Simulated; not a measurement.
Reactions of `CC(C)(Cl)Cl`.

Gas-phase electronic energies from the program, PBE0-D4/def2-TZVP geometries. CBS: MP2 limit from def2 TZ/QZ plus the TZ coupled-cluster correction, frozen cores. This one scheme is used for every species. Functionals use def2-TZVPP. For Se outer-core shells are correlated without core-valence functions, which leaves a few kJ/mol of doubt a bond. Scalar relativity is left out up to krypton. One conformer a species, not always the lowest. Close contacts that the SMILES don't draw, and that count in the energies: Cl···B 2.09 Å in `BC(C)(C)Cl`.

```
                                                     reaction  HF/CBS(def2) (kJ/mol)  B2PLYP (kJ/mol)
                     `CC(C)(Cl)Cl` + BH₃ → `BC(C)(C)Cl` + HCl                    -59              -82
          `CC(C)(Cl)Cl` + `OB(O)Cl` → `COB(O)Cl` + `CC(Cl)Cl`                     52               63
                `CC(C)(Cl)Cl` + `C#CS` → `C#CSC` + `CC(Cl)Cl`                      6                8
     `CC(C)(Cl)Cl` + `OC(O)[SeH]` → `C[Se]C(O)O` + `CC(Cl)Cl`                     -3                0
`CC(C)(Cl)Cl` + `[SiH3]C1BO1` → `CC1([SiH3])BO1` + `CC(Cl)Cl`                      3                4
```

**Question.** Give the CCSD(T)/CBS values in the same order. (Estimate.)

**Answer.** The calculation gave: -82, 71, 15, 4, 8 kJ/mol.

Largest T1 diagnostic: 0.016, for `[SiH3]C1BO1`.

Wall-clock times of runs on species here (2 to 13 atoms): PBE0-D4/def2-TZVPP single point (13 runs), 0.2 to 10 s each; PBE0-D4/def2-TZVP vibrational analysis (10 runs), 1.5 s to 4 min each. They ran on 2 to 4 threads of various AMD EPYC, Arm Neoverse and Intel Xeon processors (where recorded). Some hosts were shared, so the times are rough. The program was a development build.
